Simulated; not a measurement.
Reactions of CH5ClFNSi, SMILES `FCN[SiH2]Cl`.

Gas-phase electronic energies from the program, PBE0-D4/def2-TZVP geometries. CBS: MP2 limit from def2 TZ/QZ plus the TZ coupled-cluster correction, frozen cores. This one scheme is used for every species, atoms too. Functionals use def2-TZVPP. Open shells (•) are unrestricted, without spin–orbit coupling. Spin–orbit coupling would lower the free atoms: a little for C, Cl, F, Si. Elements past krypton have def2 core potentials. Bonds to Sn are less sure, by a few kJ/mol each and by 10 to 20 or more in all where they break to atoms, as the def2 sets lack core-valence functions. One conformer a species, not always the lowest.

| reaction | ωB97X-V (kJ/mol) | B2PLYP (kJ/mol) | CCSD(T)/CBS(def2) (kJ/mol) |
| --- | --- | --- | --- |
| `FCN[SiH2]Cl` + SiH₄ → `FCN[SiH2][SiH3]` + HCl | 110 | 115 | 111 |
| `FCN[SiH2]Cl` + H–F → `FCN[SiH2]F` + HCl | -47 | -51 | -44 |
| `FCN[SiH2]Cl` + `C=C` → `C=CCN[SiH2]Cl` + H–F | -22 | -22 | -36 |
| `FCN[SiH2]Cl` + `BNC` → `BN(C)[SiH2]Cl` + `NCF` | 6 | 8 | 4 |
| `FCN[SiH2]Cl` → `NC(F)[SiH2]Cl` | 74 | 78 | 77 |
| `FCN[SiH2]Cl` + CH₄ → `C[SiH2]NCF` + HCl | 109 | 113 | 109 |
| `FCN[SiH2]Cl` + `C=C=N` → `C=C=N[SiH2]Cl` + `NCF` | -17 | -21 | -17 |
| `FCN[SiH2]Cl` → C• + Cl• + F• + 5 H• + N• + Si• | 3528 | 3462 | 3508 |
| `FCN[SiH2]Cl` + `C=[CH][SnH3]` → `FCN[SiH3]` + `C=[CH][SnH2][Cl]` | 9 | 7 | 6 |
| `FCN[SiH2]Cl` + `[OH][SnH3]` → `Cl[SiH2][O][SnH3]` + `NCF` | -78 | -78 | -79 |

Largest T1 diagnostic: 0.015, for `C=C=N`.

Wall times of runs on species here (2 to 14 atoms): PBE0-D4/def2-TZVPP single point (21 runs), 0.15 to 17 s each on 2 to 4 threads, plus one NVIDIA H100 GPU for one of the runs; CCSD(T)/def2-TZVPP single point (21 runs), 0.25 s to 5.8 min each on 2 to 4 threads, plus one NVIDIA H100 GPU for one of the runs. They ran on various AMD EPYC, Arm Neoverse and Intel Xeon processors (where recorded). Some hosts and some GPUs were shared, and the program was a development build.
